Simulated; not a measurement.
Species: the polonium ion Po79+. Configuration: [He] 2s2 2p1.

Calculated with a radial shooting solver on a logarithmic mesh with Libxc functionals: non-relativistic Kohn-Sham, PBE, spin-polarised, spherical densities, point nucleus; open shells are filled with parallel spins first (spin-orbit coupling, left out, can overturn this in heavy ions); relativity is left out, which matters for an element this heavy.

Energy parts (eV):
total: -258696.30
kinetic: 258692.25
electron-nucleus: -522650.16
Hartree: 7401.16
exchange-correlation: -2139.54

Orbitals (lengths in bohr, moments of r in powers of bohr; <r^-3> diverges for s and p1/2; r(max) is where P^2 peaks):
| orbital | occ. | eigenvalue (eV) | <r^-3> | r(max) | <r^2> | <r^4> |
|---|---|---|---|---|---|---|
| 1s up | 1 | -92612.52 | - | 0.01195 | 0.0004310 | 4.663e-07 |
| 1s down | 1 | -92588.53 | - | 0.01195 | 0.0004308 | 4.657e-07 |
| 2s up | 1 | -22317.88 | - | 0.06341 | 0.006213 | 0.00006330 |
| 2s down | 1 | -22276.46 | - | 0.06346 | 0.006225 | 0.00006354 |
| 2p up | 1 | -22097.53 | 23020 | 0.04886 | 0.004505 | 0.00003807 |
| 2p down | 0 | -22046.32 | 22990 | 0.04890 | 0.004515 | 0.00003825 |

The highest occupied level is 2p up at -22098 eV. For comparison, the ionisation energy in NIST's Atomic Spectra Database is 25360 eV (theoretical). In exact Kohn-Sham theory the highest level is minus the ionisation energy; the functional's error, spin-orbit coupling or QED terms that a run lacks, the filling of open shells and the uncertainty of a tabulated value can all part the two. Virial ratio -V/T = 2.00002. Summed over all electrons, <r^2> = 0.01780 bohr^2, which gives a Langevin (diamagnetic) susceptibility term of -0.0141 x 10^-6 cm^3/mol. Spin moment in Bohr magnetons: 1. The spin density at the nucleus is -9.78 e/bohr^3 (1s -74.27, 2s 64.50). The density falls to 0.001 e/bohr^3 at r = 0.27 bohr. The electron density at the nucleus is 4.187e+05 e/bohr^3.

Timing: the run behind this took 0.04 s on one thread (processor not recorded).
